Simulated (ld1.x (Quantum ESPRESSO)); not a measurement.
**Scattering properties, RRKJ potential for tin**

* Element: tin
* Generator: ld1.x (Quantum ESPRESSO) 7.5
* Type: norm-conserving RRKJ (Kleinman–Bylander form)
* Functional: PBEsol
* Relativity: scalar-relativistic
* Frozen core: [Ar] 3d10
* Valence charge: 22
* Reference configuration: 4s2 4p6 4d10 5s2 5p1.5 (charge +0.5)
* Partial waves: 4s (bound): rc 1.25 bohr; 4d (bound): rc 1.50 bohr; 4p (bound): rc 1.25 bohr
* Local potential: the p channel
* Core correction: a·sin(br)/r model core inside 0.85 bohr

Occupied shells without a wave of their own: 5p, 5s. They enter only through the test configuration that unscreens the potential, and ld1.x also counts them in the model core charge.

The phase is arctan(r·u′/u) with u = r·R(r), unwrapped; energies in Ry, scanned from -12 to 5 Ry. A pole is an energy at which the radial function vanishes at the test radius. The pseudo phase is shifted by a multiple of π to meet the all-electron one at the reference energy, and phase errors are pseudo minus all-electron; the curves can meet again beyond the range given. Levels narrower than the energy grid can be missing from the lists of poles.

| channel | radius (bohr) | reference energy (Ry) | poles, all-electron | poles, pseudo | unbroken range about the reference energy with phases within 0.05 rad | phase error 1 Ry above the reference energy (rad) |
| --- | --- | --- | --- | --- | --- | --- |
| s | 1.66 | -10.11 | -9.85 | -9.85 | below -1.8 | -0.001 |
| p | 1.66 | -6.86 | -6.39 | -6.39 | below 0.2 | -0.001 |
| d | 1.66 | -2.17 | -1.02 | -1.02 | the whole range | +0.000 |

The potential misses its own reference levels by up to 0.8 eV. ld1.x takes every shell without a wave as core, so the model core holds the 5p, 5s electrons as well and exchange and correlation see them twice. This cancels in the reference configuration, but the file is broken for other ones, and its errors say nothing about a proper core correction.

Phases in the d channel:

```json
{"E (Ry)": "-12.00", "all-electron": "1.385", "pseudo": "1.385"}
{"E (Ry)": "-11.76", "all-electron": "1.383", "pseudo": "1.383"}
{"E (Ry)": "-11.52", "all-electron": "1.381", "pseudo": "1.381"}
{"E (Ry)": "-11.28", "all-electron": "1.378", "pseudo": "1.378"}
{"E (Ry)": "-11.04", "all-electron": "1.376", "pseudo": "1.376"}
{"E (Ry)": "-10.80", "all-electron": "1.373", "pseudo": "1.373"}
{"E (Ry)": "-10.56", "all-electron": "1.370", "pseudo": "1.370"}
{"E (Ry)": "-10.32", "all-electron": "1.367", "pseudo": "1.367"}
{"E (Ry)": "-10.08", "all-electron": "1.365", "pseudo": "1.364"}
{"E (Ry)": "-9.84", "all-electron": "1.361", "pseudo": "1.361"}
{"E (Ry)": "-9.60", "all-electron": "1.358", "pseudo": "1.358"}
{"E (Ry)": "-9.36", "all-electron": "1.354", "pseudo": "1.354"}
{"E (Ry)": "-9.12", "all-electron": "1.351", "pseudo": "1.351"}
{"E (Ry)": "-8.88", "all-electron": "1.347", "pseudo": "1.347"}
{"E (Ry)": "-8.64", "all-electron": "1.343", "pseudo": "1.343"}
{"E (Ry)": "-8.40", "all-electron": "1.338", "pseudo": "1.338"}
{"E (Ry)": "-8.16", "all-electron": "1.333", "pseudo": "1.333"}
{"E (Ry)": "-7.92", "all-electron": "1.328", "pseudo": "1.328"}
{"E (Ry)": "-7.68", "all-electron": "1.323", "pseudo": "1.323"}
{"E (Ry)": "-7.44", "all-electron": "1.317", "pseudo": "1.317"}
{"E (Ry)": "-7.20", "all-electron": "1.310", "pseudo": "1.310"}
{"E (Ry)": "-6.96", "all-electron": "1.304", "pseudo": "1.303"}
{"E (Ry)": "-6.72", "all-electron": "1.296", "pseudo": "1.296"}
{"E (Ry)": "-6.48", "all-electron": "1.287", "pseudo": "1.287"}
{"E (Ry)": "-6.24", "all-electron": "1.278", "pseudo": "1.278"}
{"E (Ry)": "-6.00", "all-electron": "1.268", "pseudo": "1.267"}
{"E (Ry)": "-5.76", "all-electron": "1.256", "pseudo": "1.256"}
{"E (Ry)": "-5.52", "all-electron": "1.242", "pseudo": "1.242"}
{"E (Ry)": "-5.28", "all-electron": "1.226", "pseudo": "1.226"}
{"E (Ry)": "-5.04", "all-electron": "1.208", "pseudo": "1.208"}
{"E (Ry)": "-4.80", "all-electron": "1.186", "pseudo": "1.186"}
{"E (Ry)": "-4.56", "all-electron": "1.159", "pseudo": "1.159"}
{"E (Ry)": "-4.32", "all-electron": "1.125", "pseudo": "1.125"}
{"E (Ry)": "-4.08", "all-electron": "1.082", "pseudo": "1.082"}
{"E (Ry)": "-3.84", "all-electron": "1.023", "pseudo": "1.022"}
{"E (Ry)": "-3.60", "all-electron": "0.939", "pseudo": "0.938"}
{"E (Ry)": "-3.36", "all-electron": "0.810", "pseudo": "0.809"}
{"E (Ry)": "-3.12", "all-electron": "0.597", "pseudo": "0.596"}
{"E (Ry)": "-2.88", "all-electron": "0.227", "pseudo": "0.227"}
{"E (Ry)": "-2.64", "all-electron": "-0.317", "pseudo": "-0.318"}
{"E (Ry)": "-2.40", "all-electron": "-0.813", "pseudo": "-0.813"}
{"E (Ry)": "-2.16", "all-electron": "-1.119", "pseudo": "-1.119"}
{"E (Ry)": "-1.92", "all-electron": "-1.297", "pseudo": "-1.297"}
{"E (Ry)": "-1.68", "all-electron": "-1.408", "pseudo": "-1.408"}
{"E (Ry)": "-1.44", "all-electron": "-1.484", "pseudo": "-1.484"}
{"E (Ry)": "-1.20", "all-electron": "-1.539", "pseudo": "-1.539"}
{"E (Ry)": "-0.96", "all-electron": "-1.581", "pseudo": "-1.581"}
{"E (Ry)": "-0.72", "all-electron": "-1.615", "pseudo": "-1.615"}
{"E (Ry)": "-0.48", "all-electron": "-1.644", "pseudo": "-1.644"}
{"E (Ry)": "-0.24", "all-electron": "-1.669", "pseudo": "-1.669"}
{"E (Ry)": "0.00", "all-electron": "-1.691", "pseudo": "-1.691"}
{"E (Ry)": "0.24", "all-electron": "-1.711", "pseudo": "-1.711"}
{"E (Ry)": "0.48", "all-electron": "-1.730", "pseudo": "-1.730"}
{"E (Ry)": "0.72", "all-electron": "-1.748", "pseudo": "-1.748"}
{"E (Ry)": "0.96", "all-electron": "-1.766", "pseudo": "-1.766"}
{"E (Ry)": "1.20", "all-electron": "-1.784", "pseudo": "-1.783"}
{"E (Ry)": "1.44", "all-electron": "-1.802", "pseudo": "-1.801"}
{"E (Ry)": "1.68", "all-electron": "-1.820", "pseudo": "-1.819"}
{"E (Ry)": "1.92", "all-electron": "-1.839", "pseudo": "-1.838"}
{"E (Ry)": "2.16", "all-electron": "-1.859", "pseudo": "-1.858"}
{"E (Ry)": "2.40", "all-electron": "-1.881", "pseudo": "-1.879"}
{"E (Ry)": "2.64", "all-electron": "-1.904", "pseudo": "-1.902"}
{"E (Ry)": "2.88", "all-electron": "-1.930", "pseudo": "-1.927"}
{"E (Ry)": "3.12", "all-electron": "-1.958", "pseudo": "-1.954"}
{"E (Ry)": "3.36", "all-electron": "-1.990", "pseudo": "-1.986"}
{"E (Ry)": "3.60", "all-electron": "-2.027", "pseudo": "-2.021"}
{"E (Ry)": "3.84", "all-electron": "-2.069", "pseudo": "-2.061"}
{"E (Ry)": "4.08", "all-electron": "-2.118", "pseudo": "-2.108"}
{"E (Ry)": "4.32", "all-electron": "-2.177", "pseudo": "-2.164"}
{"E (Ry)": "4.56", "all-electron": "-2.247", "pseudo": "-2.230"}
{"E (Ry)": "4.80", "all-electron": "-2.332", "pseudo": "-2.311"}
```

Cost: the calculation behind this took 1.4 s of wall time on one thread (processor not recorded).
